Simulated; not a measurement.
Reaction (redistribution): `NB(F)[SiH2]Cl` + `CO[SiH2][SiH3]` → `FB[SiH2]Cl` + `CO[SiH2][SiH2]N`

Computed with an electronic-structure code on PBE0-D4/def2-TZVP structures; ΔE is electronic, products minus reactants. CCSD(T)/CBS is the MP2 limit (def2-TZVPP, def2-QZVPP) plus CCSD(T) − MP2 in def2-TZVPP, frozen cores. Functionals use def2-TZVPP. B3LYP here is the variant with VWN-RPA as its local correlation; programs differ in this. One conformer a species, not always the lowest.

Task: Is it downhill or uphill in electronic energy at CCSD(T)/CBS, and by how much? (An estimate is asked.)

Result: The calculation gave: Uphill: ΔE = +113.0 kJ/mol.

Task: What do these levels give: r2SCAN-D4, ωB97X-V, ωB97M-V, PBE, B3LYP, HF/def2-TZVPP, SCS-MP2/def2-TZVPP, CCSD/def2-TZVPP, CCSD(T)/def2-TZVPP, HF/def2-QZVPP, MP2/def2-QZVPP, MP2/CBS(def2)? (Best estimate.)

Result: the program gave: r2SCAN-D4 119.4, ωB97X-V 114.1, ωB97M-V 116.1, PBE 121.6, B3LYP 118.2, HF/def2-TZVPP 110.3, SCS-MP2/def2-TZVPP 111.8, CCSD/def2-TZVPP 114.2, CCSD(T)/def2-TZVPP 115.1, HF/def2-QZVPP 109.0, MP2/def2-QZVPP 112.7, MP2/CBS(def2) 112.3 kJ/mol.

Largest T1 diagnostic among the species: 0.012.

In def2-TZVPP, CCSD(T) changes the Hartree–Fock value by +4.8 kJ/mol (the triples alone add +1.0 kJ/mol) and MP2 changes it by +4.1 kJ/mol.

Wall-clock times of runs on species here (7 to 14 atoms): PBE0-D4/def2-TZVPP single point (4 runs), 2.8 to 3.6 s each; PBE0-D4/def2-TZVP vibrational analysis (2 runs), 77 s to 2.9 min each. They ran on 2 to 4 threads of various Arm Neoverse and Intel Xeon processors (where recorded). Some hosts were shared with other jobs. The program was a development build.
